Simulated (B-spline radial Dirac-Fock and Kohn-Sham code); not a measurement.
Fr⁺: non-radiative channels of the L2 vacancy

System: francium as Fr⁺, [Xe] 4f14 5d10 6s2 6p6, inside a Watson sphere of charge -1 and radius 1.8 Å (a model of the Madelung potential; inside it an electron's potential energy is raised by 8.0 eV).

These are calculated numbers from a radial B-spline solver; the model is independent-particle radiative and Coulomb Auger rates from relativistic LDA hole-state orbitals, with Dirac-Fock energies. Kinetic energies are configuration averages from the vacuum level; the two-hole energies are estimated from single-hole states.

| transition | kinetic energy (eV) | width (meV) | share (%) |
| --- | --- | --- | --- |
| L2-L3N2 | 1810.2 | 232 | 6.0 |
| L2-L3N3 | 1984.0 | 55.8 | 1.4 |
| L2-L3N4 | 2220.7 | 274 | 7.1 |
| L2-L3N5 | 2254.4 | 70.4 | 1.8 |
| L2-M1M2 | 8846.2 | 127 | 3.3 |
| L2-M2M2 | 9158.4 | 124 | 3.2 |
| L2-M2M3 | 9830.6 | 326 | 8.4 |
| L2-M2M4 | 10362.9 | 154 | 4.0 |
| L2-M2M5 | 10488.8 | 234 | 6.1 |
| L2-M3M4 | 11017.7 | 189 | 4.9 |
| L2-M4M4 | 11539.7 | 142 | 3.7 |
| L2-M4M5 | 11674.6 | 582 | 15.1 |
| L2-M2N3 | 12690.5 | 79.6 | 2.1 |
| L2-M4N4 | 14119.6 | 54.7 | 1.4 |
| L2-M4N5 | 14150.1 | 123 | 3.2 |
| L2-M5N4 | 14253.1 | 90.9 | 2.3 |

The listed channels hold 74 % of the non-radiative rate. Summed by principal shells, of 3.87 eV in all: LMM 50.7 %, LMN 21.2 %, LLN 17.7 %, LMO 3.7 %, LLO 3.1 %, LNN 2.1 %.
